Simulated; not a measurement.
Ta+, 72 electrons, occupied as [Xe] 4f14 5d3 6s1 (the NIST ground configuration).

Method: scalar-relativistic Kohn-Sham, SCAN, spin-unpolarised, spherical densities, finite nucleus; meta-GGA in the generalised Kohn-Sham scheme; Fermi nuclear charge, rms radius 5.3507 fm; computed with a radial shooting solver on a logarithmic mesh with Libxc functionals.

Energy parts (eV):
part                       energy
total                  -424614.63
kinetic                 466410.03
electron-nucleus      -1048039.51
Hartree                 165618.37
exchange-correlation     -8603.51

Orbitals (lengths in bohr, moments of r in powers of bohr; r(max) is where P^2 peaks; r(90%) holds 90 % of the orbital's charge):
orbital  occ.  eigenvalue (eV)   r(max)  r(90%)
1s          2        -67442.54  0.01168  0.0340
2s          2        -11619.33  0.06679   0.122
2p          6        -10180.28  0.05477   0.115
3s          2        -2678.835   0.1884   0.300
3p          6        -2248.045   0.1863   0.306
3d         10        -1744.617   0.1522   0.288
4s          2        -557.3044   0.4291   0.658
4p          6        -415.3340   0.4496   0.708
4d         10        -233.0029   0.4616   0.785
4f         14         -32.3852   0.4418    1.07
5s          2         -81.1702   0.9837    1.58
5p          6         -47.1065    1.124    1.90
5d          3         -10.4612    1.587    3.33
6s          1         -11.7882    2.648    4.41

The highest occupied level is 5d at -10.461 eV. Summed over all electrons, <r^2> = 53.71 bohr^2, which gives a Langevin (diamagnetic) susceptibility term of -42.5 x 10^-6 cm^3/mol. For comparison, the ionisation energy in NIST's Atomic Spectra Database is 16.2 eV (semi-empirical). In exact Kohn-Sham theory the highest level is minus the ionisation energy, but local and semilocal functionals leave it too shallow, through self-interaction and a potential that decays too fast; potentials with the right tail come closer. The density falls to 0.001 e/bohr^3 at r = 4.37 bohr.

Beside tabulated values, note that spin-unpolarised runs miss the spin-polarisation part of the exchange energy of open shells.

Cost: the run behind this took 0.14 s (wall time) on one thread (processor not recorded).
